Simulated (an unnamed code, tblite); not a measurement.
Tin-oxo drums: gap (eV) at several levels, gas phase, relaxed structures; the unnamed code, xTB through tblite. Core potentials for Sn in the def2 sets, no spin–orbit coupling. The structures are stationary points that may keep the symmetry of their start.

| species | state | geometry | GFN1-xTB | GFN2-xTB | r2SCAN-D4/def2-SVP | PBE0-D4/def2-SVP |
| --- | --- | --- | --- | --- | --- | --- |
| [RSn(O)(O2CR')]6, R = Me, R' = H | singlet | r2SCAN-D4/def2-SVP | 3.16 | 2.73 | 4.90 | 6.57 |
| [RSn(O)(O2CR')]6, R = H, R' = Me | singlet | PBE-D4/def2-SVP | 3.19 | 2.41 | 4.73 | 6.58 |
| [RSn(O)(O2CR')]6, R = Et, R' = Me | singlet | PBE-D4/def2-SVP | 2.79 | 2.38 | 4.26 | 5.86 |

(1) Estimate the column for PBE-D4/def2-SVP.

(1) [RSn(O)(O2CR')]6, R = Me, R' = H 4.38; [RSn(O)(O2CR')]6, R = H, R' = Me 4.15; [RSn(O)(O2CR')]6, R = Et, R' = Me 3.83.

Over the 3 species that have every level, the mean is 3.04 at GFN1-xTB, 2.51 at GFN2-xTB, 4.12 at PBE-D4/def2-SVP, 4.63 at r2SCAN-D4/def2-SVP, 6.33 at PBE0-D4/def2-SVP. Orbital gaps grow with the share of exact exchange and aren't one observable across functionals.

The unnamed code was a development build.
